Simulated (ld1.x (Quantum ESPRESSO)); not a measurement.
# Transferability test, ultrasoft potential for Tm (Z = 69)

| Quantity | Value |
| --- | --- |
| Element | thulium (Tm) |
| Generator | ld1.x (Quantum ESPRESSO) 7.5 |
| Type | ultrasoft |
| Functional | PBEsol |
| Relativity | scalar-relativistic |
| Frozen core | [Kr] 4d10 |
| Valence charge | 23 |
| Reference configuration | 4f13 5s2 5p6 5d0.5 6s1.5 6p0 |
| Partial waves | 5s (bound): rcut 1.60, rcutus 1.85 bohr; 6s (bound): rcut 1.60, rcutus 1.85 bohr; 5p (bound): rcut 1.95, rcutus 2.40 bohr; 6p (bound, empty): rcut 1.95, rcutus 2.40 bohr; 5d (bound): rcut 2.60, rcutus 3.30 bohr; 5d channel at 4.8 Ry: rcut 2.60, rcutus 3.30 bohr; 4f (bound): rcut 1.05, rcutus 1.30 bohr; 4f channel at 1 Ry: rcut 1.05, rcutus 1.30 bohr |
| Local potential | all-electron potential smoothed inside 1.00 bohr (lloc = -1) |
| Core correction | a·sin(br)/r model core inside 0.65 bohr |
| Augmentation charge | PSQ, radius 1.15 bohr |

Energies are relative to the spin-unpolarised reference configuration 4f13 5s2 5p6 5d0.5 6s1.5 6p0; without spin polarisation the order of configurations can differ from experiment. Not all tests gave a result: test run stopped at test 7 of 7 (negative rho), 1 before it not solved. Left out of the table: 4f12 5s2 5p6 5d0 6s0 6p0 (solver errors, printed error -4808 eV).

Its overlap operator is not positive definite in a basis up to 400 Ry (lowest eigenvalue s -0.05, p -0.60), so the file is unfit for use: the generalised eigenproblem breaks down once the basis is large enough, and its test numbers describe a broken file.

```
     valence configuration  charge  ΔE all-electron (eV)  error AE − PS (meV)
  4f13 5s2 5p6 5d0 6s2 6p0       0                -1.550                 -9.5
  4f13 5s2 5p6 5d0 6s1 6p0      +1                 4.920                -10.0
  4f13 5s2 5p6 5d0 6s0 6p0      +2                16.901                  -11
  4f13 5s2 5p5 5d0 6s2 6p0      +1                30.896                 -155
4f13 5s2 5p6 5d0 6s1.5 6p0    +0.5                 1.026                 -9.8
```

Levels in the configuration 4f13 5s2 5p6 5d0 6s1.5 6p0:

| level | all-electron (eV) | pseudo (eV) |
| --- | --- | --- |
| 4f | -6.315 | -6.268 |
| 5s | -56.635 | -56.584 |
| 5p | -30.146 | -30.120 |
| 6s | -6.448 | -6.446 |

The ghost test of this file was not conclusive.

The run behind this took 4.7 s of wall time on one thread (processor not recorded).
